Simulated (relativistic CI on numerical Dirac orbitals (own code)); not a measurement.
One change at a time: Cf⁶⁴⁺

Base calculation: Dirac-Coulomb-Breit CI, separate exchange-only KLI orbitals for each configuration, model QED (radiative potential, 1s self-energy scaled to tabulated hydrogen-like ionisation energies), unscaled Slater integrals.

Configurations in the expansion (outside the closed core [Ar] 3d10): 4s2 4p4, 4s2 4p3 4d, 4s 4p5, 4p6, 4s2 4p3 4f, 4s 4p4 4d, 4s 4p4 4f, 4s2 4p2 4d 4f, 4s 4p3 4d2, 4p5 4d, 4p5 4f, 4s 4p3 4f2, 4p4 4d 4f, 4s2 4p3 5s, 4s2 4p2 4f 5s, 4s2 4p3 5p, 4s 4p3 4d 5s, 4p5 5s, 4s2 4p3 5d, 4s 4p4 5s, 4s2 4p3 5f, 4s2 4p3 5g, 4s 4p4 5p, 4p4 4f 5s, 4s 4p4 5d, 4s2 4p3 6s, 4s 4p4 5f, 4s2 4p2 4d2, 4s2 4p 4d3, 4s2 4p 4d2 4f, 4s 4p2 4d3, 4s 4p2 4d2 4f, 4s2 4p 4d2 5s, 4s2 4p2 4f2, 4s2 4p 4d 4f2, 4s2 4p 4f3, 4s 4p2 4d 4f2, 4s 4p2 4f3, 4s2 4p 4f2 5s, 4s2 4p2 5s2, 4s2 4p 4d 5s2, 4s2 4p 4f 5s2, 4s 4p2 4d 5s2, 4s 4p2 4f 5s2. Double excitations out of closed p, d and f shells are left out; levels of such configurations are missing from the list, as are those of other unlisted configurations, and high levels can miss mixing partners. These lack a partner that the ground configuration has and come out too high: 4s2 4p3 5p, 4s2 4p3 5d, 4s 4p4 5s, 4s2 4p3 5f, 4s2 4p3 5g.

Variants: (1) QED terms removed. Shifts of the energy above 4s2 4p4 3P_2, in eV, for the lowest level and the first level of each name with at least 55 % of one term (blank where a level changes its place among those of its configuration and J or its character, or is not in the variant):

| Level | Base | Δ(1) |
| --- | --- | --- |
| 4s2 4p4 3P_2 | 0.000 | 0.000 |
| 4s2 4p4 1S_0 | 13.547 | +0.004 |
| 4s2 4p3 4d 3P°_0 | 246.595 | +0.983 |
| 4s2 4p4 3P_1 | 431.846 | -0.073 |
| 4s2 4p4 1D_2 | 438.115 | -0.068 |
| 4s2 4p2 4d2 3P_0 | 506.080 | +1.929 |
| 4s 4p5 3P°_2 | 605.301 | +3.562 |
| 4s2 4p3 4f 3D_1 | 619.893 | +0.973 |
| 4s2 4p3 4d 3G°_5 | 764.174 | +0.735 |
| 4s 4p4 4d 3D_1 | 860.478 | +4.499 |

At this charge energies of transitions that change n are usually good to better than 1 %, and those within a shell (Δn = 0) to a few per cent.

Ionisation energy from the two ground configurations alone: base 4493.33 eV. The NIST ASD value (theoretical) is 4494 eV.

LS names give the leading component of a level, which can be under half, so a name can repeat, a term be missing and a line seem to break the LS rules.

Cost: of two timed runs behind this, the shorter took 19 s of wall time and the longer 22 s, on one thread of Arm Neoverse V2. The hosts were shared with other jobs, which can slow a run.
